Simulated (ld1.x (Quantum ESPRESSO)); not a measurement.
Configuration tests for Ba (TM)

barium, norm-conserving Troullier–Martins (Kleinman–Bylander form), made with ld1.x (Quantum ESPRESSO) 7.5 (LDA (PZ), scalar-relativistic). Core [Kr] 4d10, reference 5s2 5p6 5d0 6s2 6p0. Waves: 5s (bound): rc 2.95 bohr; 5p (bound): rc 1.85 bohr; 5d (bound, empty): rc 3.90 bohr. Local part: all-electron potential smoothed inside 2.30 bohr (lloc = -1). Core correction: a·sin(br)/r model core, default radius (core density twice the valence density).

Occupied shells without a wave of their own: 6s. They enter only through the test configuration that unscreens the potential, and ld1.x also counts them in the model core charge.

Energies are relative to the spin-unpolarised reference configuration 5s2 5p6 5d0 6s2 6p0; without spin polarisation the order of configurations can differ from experiment. Spin-polarised rows fill each open shell by Hund’s rule, majority spin first. Not all tests gave a result: 1 of 9 tests not solved or not reliable. Left out of the table: 5s2 5p6 5d0 6s1 6p1 (solver errors, printed error -4.0 eV). The frozen-core shift is the all-electron ΔE with the core orbitals held at their reference shape minus the fully relaxed ΔE.

ld1.x takes every shell without a wave as core, so the model core holds the 6s electrons as well and exchange and correlation see them twice. This cancels in the reference configuration, but the file is broken for other ones, and its errors say nothing about a proper core correction.

```csv
valence configuration,charge,ΔE all-electron (eV),error AE − PS (meV),frozen-core shift (meV)
5s2 5p6 5d0 6s1 6p0,+1,5.543,-999,+0.3
5s2 5p6 5d0 6s0 6p0,+2,15.713,-3221,+1.5
5s2 5p6 5d0 6s1.5 6p0,+0.5,2.211,-393,+0.1
5s1 5p6 5d0 6s2 6p0,+1,38.967,+294,+30
5s2 5p6 5d0 6s0 6p2,0,4.367,-1829,-0.4
5s2 5p6 5d1 6s1 6p0,0,1.350,-571,+2.0
5s2 5p6 5d0 6s1 6p0 (spin-polarised),+1,5.396,-1055,+0.3
5s2 5p6 5d0 6s1.5 6p0 (spin-polarised),+0.5,2.183,-401,+0.1
```

Levels in the configuration 5s1 5p6 5d0 6s2 6p0:

```
level  all-electron (eV)  pseudo (eV)
   5s            -44.372      -43.700
   5p            -28.725      -28.060
   6s             -9.229      -10.564
```

These tests converged, but a pseudo level misses the all-electron one widely, so the file describes the atom poorly there or has found another state: 5s2 5p6 5d0 6s1 6p0: empty 6p by 3.1 eV; 5s2 5p6 5d0 6s0 6p0: empty 6p by 3.6 eV. A variational frozen-core shift is positive and of second order in the change. This column holds negative values, so the frozen-core run of ld1.x carries numerical noise or an error of first order here, and the column gives no more than the rough size of the effect.

The potential misses its own reference levels by up to 0.6 eV.

Cost: the run behind this took 4.1 s (wall time) on one thread (processor not recorded).
